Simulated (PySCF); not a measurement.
# Relativistic effects on the NMR shieldings of Au(pzH)F ([F][Au]<-[n]1ccc[nH]1, C3H4AuFN2)

Geometry:
```tsv
atom	x (Å)	y (Å)	z (Å)
Au1	-0.048	0.020	-2.596
N2	-0.053	0.048	-0.593
C3	-0.773	0.773	0.263
C4	-0.428	0.443	1.583
C5	0.549	-0.529	1.464
N6	0.739	-0.731	0.147
H7	-1.498	1.491	-0.112
H8	-0.836	0.859	2.499
H9	1.115	-1.083	2.209
H10	1.373	-1.372	-0.315
F11	-0.044	-0.004	-4.518
```

Method: GIAO shieldings at PBE0/pcSseg-1 (x2c-TZVPall-2c with s functions decontracted on Au), no solvent, finite nuclei, structure from PBE0-D3(BJ)/def2-SVP; PySCF 2.14 with density-fitted X2C routines.

Isotropic shieldings, scalar-relativistic X2C:
```tsv
atoms	σ (ppm)
Au1	6333
F11	497.5
N2	5.8
N6	42.0
C3	37.9
C4	72.4
C5	52.9
H7	23.48
H8	24.63
H9	23.83
H10	21.99
```

**Question.** Give the shieldings of the two-component calculation and the changes.

**Answer.** 
```tsv
atoms	place against the nearest atom past Zn	spin change	σ, full (ppm)
Au1	itself	+6110	12443
F11	bonded	-10.7	486.8
N2	bonded	+10.6	16.4
N6	2 bonds away	-0.3	41.7
C3	2 bonds away	+0.8	38.7
C4	3 bonds away	-0.9	71.5
C5	3 bonds away	0.0	52.9
H7	3 bonds away	-0.18	23.30
H8	4 bonds away	-0.04	24.60
H9	4 bonds away	-0.20	23.63
H10	3 bonds away	-0.12	21.86
```

Spin change: spin–orbit X2C less spin-free X2C; at a heavy nucleus it also holds the spin-dependent field terms, which shield all compounds of the element alike (a few ppm at F already). Among H and C the largest spin change is at C4 (3 bonds away): deshielded by 0.9 ppm, so its chemical shift rises against a spin-free estimate.

**Question.** How much does spin–orbit coupling lower the total energy, and what happens to the HOMO–LUMO gap?

**Answer.** With screened-nuclear spin–orbit coupling the energy falls by 512.4 eV, nearly all of it in the cores of the heavy atoms; the gap goes from 6.03 to 5.72 eV.

Timing: of two timed runs behind this (inputs of 11 atoms), the shorter needed 65 s of wall time and the longer 4.5 min, on one thread of Intel Xeon 6975P-C. The hosts were shared with other jobs.
